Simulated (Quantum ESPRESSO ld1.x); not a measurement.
Values are calculated unless marked as measured or tabulated.
The aim is neutral mendelevium in [Rn] 5f13 7s2. This ld1.x (Quantum ESPRESSO 7.5) run was made with `OMP_NUM_THREADS=1 ld1.x < ld1.in > ld1.out`. Can the result be used? Name any fault.

```
 &input
    zed=101.0,
    iswitch=1,
    rel=1,
    lsd=1,
    dft='PW',
    config='[Rn] 5f13 7s2 7s3',
    verbosity='high',
    prefix='ld1',
    max_out_wfc=37,
    file_charge='ld1.rho',
 /
```

Output (excerpt):

```
     Program LD1 v.7.5 starts

 %%%%%%%%%%%%%%%%%%%%%%%%%%%%%%%%%%%%%%%%%%%%%%%%%%%%%%%%%%%%%%%%%%%%%%%%%%%%%%
     Error in routine el_config (18):
     wrong occupancy:3
 %%%%%%%%%%%%%%%%%%%%%%%%%%%%%%%%%%%%%%%%%%%%%%%%%%%%%%%%%%%%%%%%%%%%%%%%%%%%%%

     stopping ...
```

Answer. No (refused). The line at issue: config='[Rn] 5f13 7s2 7s3'. The program stops in el_config with "wrong occupancy:3": an s shell holds at most 2 electrons. The sound input gives -35636.815 hartree.
